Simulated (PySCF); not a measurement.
C2H5, doublet, geometry from GFN2-xTB.

Input for PySCF:
```python
from pyscf import gto, scf, cc

mol = gto.M(
    atom='''
C    -0.026147   -0.685649   -0.014718
C     0.009148    0.784300    0.016539
H     0.988175   -1.110004   -0.015687
H    -0.530880   -1.086909    0.864356
H    -0.521552   -1.050091   -0.914004
H     0.109216    1.306098    0.947834
H     0.057037    1.348999   -0.893424
''',
    basis='cc-pvdz',
    charge=0,
    spin=1,
    verbose=4,
)

mf = scf.UHF(mol)
mf.kernel()

mycc = cc.CCSD(mf)
mycc.level_shift = 0.2
mycc.kernel()
et = mycc.ccsd_t()
print('E(CCSD(T)) = %.10f' % (mycc.e_tot + et))
mf.analyze()
```

### Question
What does this run give for the total energy, number of basis functions?

### Answer

The total energy is -78.9194 Eh and the number of basis functions comes out as 53.

These values belong to the state on which the SCF converged, which isn't shown to be the lowest.
